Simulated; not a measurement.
Question: These are the eigenvalues of the occupied orbitals of an atom or ion with whole-number occupations (eV). Method: non-relativistic Kohn-Sham, Wu-Cohen GGA, spin-polarised, spherical densities, point nucleus; computed with a radial shooting solver on a logarithmic mesh with Libxc functionals.

| orbital | eigenvalue |
|---|---|
| 1s up | -127051.6 |
| 1s down | -127051.5 |
| 2s up | -22580.26 |
| 2s down | -22580.12 |
| 2p up | -21933.57 |
| 2p down | -21933.43 |
| 3s up | -5933.784 |
| 3s down | -5933.479 |
| 3p up | -5608.844 |
| 3p down | -5608.544 |
| 3d up | -5000.647 |
| 3d down | -5000.384 |
| 4s up | -1615.989 |
| 4s down | -1615.757 |
| 4p up | -1459.796 |
| 4p down | -1459.549 |
| 4d up | -1166.650 |
| 4d down | -1166.377 |
| 4f up | -755.5952 |
| 4f down | -755.2720 |
| 5s up | -392.6551 |
| 5s down | -391.6734 |
| 5p up | -327.6933 |
| 5p down | -326.6878 |
| 5d up | -211.4560 |
| 5d down | -210.3634 |
| 6s up | -89.2451 |
| 6s down | -86.2161 |
| 5f up | -70.7388 |
| 6p up | -70.0533 |
| 5f down | -69.1779 |
| 6p down | -66.8470 |
| 6d up | -40.9313 |

Which element is it, and in what charge state? The configuration may be excited. Open shells, if any, are filled with parallel spins first.

Answer: Z = 103, lawrencium, charge +4: Lr4+ in [Hg] 5f13 6p4 6d2. The list shows which subshells hold electrons but not how many an open one holds; the 1s level, -4669.1 hartree, gives Z - s = 96.6 by -(Z - s)^2/2, which with screening narrows Z to a few neighbours, and the depths of the outer levels then fix element, charge and occupations together.

Run time: the calculation behind this took 0.3 s (wall time) on one thread (processor not recorded).
